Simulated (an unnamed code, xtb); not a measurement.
## Two isomers of C3H9ClSn

We compare I, `[CH3][Sn]([CH3])([CH3])[Cl]`, a singlet, with II, `C[CH2][Sn@H]([CH3])[Cl]`, a singlet. Both are isolated molecules in the gas phase, relaxed with PBE-D3(BJ)/def2-SVP, each in the lowest conformer that the search found.

Quicker runs give these differences E(II) − E(I): GFN2-xTB −0.313 eV; HF/STO-3G +0.547 eV (at GFN2-xTB geometries); r2SCAN-D4/def2-SVP +0.330 eV (at GFN2-xTB geometries).

**Question.** Which of the two would you expect CCSD(T)/def2-SVP + ΔMP2/def2-TZVPP electronic energies to favour?

**Answer.** Structure I; the calculation gives E(II) − E(I) = +0.461 eV.

The same difference at several levels:

```json
{"level": "GFN2-xTB", "geometry": "GFN2-xTB", "E(II) − E(I) (eV)": "−0.313", "departure from the last row (eV)": "−0.775", "job, with rough time for the two": "optimisation"}
{"level": "HF/STO-3G", "geometry": "GFN2-xTB", "E(II) − E(I) (eV)": "+0.547", "departure from the last row (eV)": "+0.085", "job, with rough time for the two": "single point, 1.3 s"}
{"level": "r2SCAN-D4/def2-SVP", "geometry": "GFN2-xTB", "E(II) − E(I) (eV)": "+0.330", "departure from the last row (eV)": "−0.132", "job, with rough time for the two": "single point, 6.6 s"}
{"level": "PBE-D3(BJ)/def2-SVP", "geometry": "PBE-D3(BJ)/def2-SVP", "E(II) − E(I) (eV)": "+0.299", "departure from the last row (eV)": "−0.163", "job, with rough time for the two": "optimisation, 47 s"}
{"level": "HF/def2-SVP", "geometry": "PBE-D3(BJ)/def2-SVP", "E(II) − E(I) (eV)": "+0.321", "departure from the last row (eV)": "−0.140", "job, with rough time for the two": "part of the CCSD(T) run"}
{"level": "MP2/def2-SVP", "geometry": "PBE-D3(BJ)/def2-SVP", "E(II) − E(I) (eV)": "+0.332", "departure from the last row (eV)": "−0.129", "job, with rough time for the two": "part of the CCSD(T) run"}
{"level": "CCSD(T)/def2-SVP", "geometry": "PBE-D3(BJ)/def2-SVP", "E(II) − E(I) (eV)": "+0.290", "departure from the last row (eV)": "−0.171", "job, with rough time for the two": "single point"}
{"level": "CCSD(T)/def2-SVP + ΔMP2/def2-TZVPP", "geometry": "PBE-D3(BJ)/def2-SVP", "E(II) − E(I) (eV)": "+0.461", "departure from the last row (eV)": "", "job, with rough time for the two": "single point, 1.8 min"}
```

As drawn, II has 1 C–C, 1 Sn–H in place of 1 C–Sn, 1 C–H.

GFN2-xTB puts the two in the other order. The largest departure from CCSD(T)/def2-SVP + ΔMP2/def2-TZVPP is that of GFN2-xTB, 0.775 eV. The last row adds to CCSD(T) the change of the MP2 difference between the two basis sets, here +0.171 eV, a large step that makes the value less sure.

With harmonic frequencies from PBE-D3(BJ)/def2-SVP (ideal gas, rigid rotor, one conformer each, 298.15 K, 1 atm): on the last row, ΔE + ΔZPE = +0.461 eV. A mode under 50 cm⁻¹ makes harmonic enthalpies and free energies unreliable, so none is given.

The correlated steps freeze 12 core orbitals; the filled d shell of Sn is correlated, in a basis made for valence electrons. Atoms past krypton carry core potentials in the def2 sets, other sets are all-electron and non-relativistic, and no spin–orbit term is included. Run with the unnamed code, xtb 6.7.1; the last row on 2 threads of Arm Neoverse V1 on a shared host.
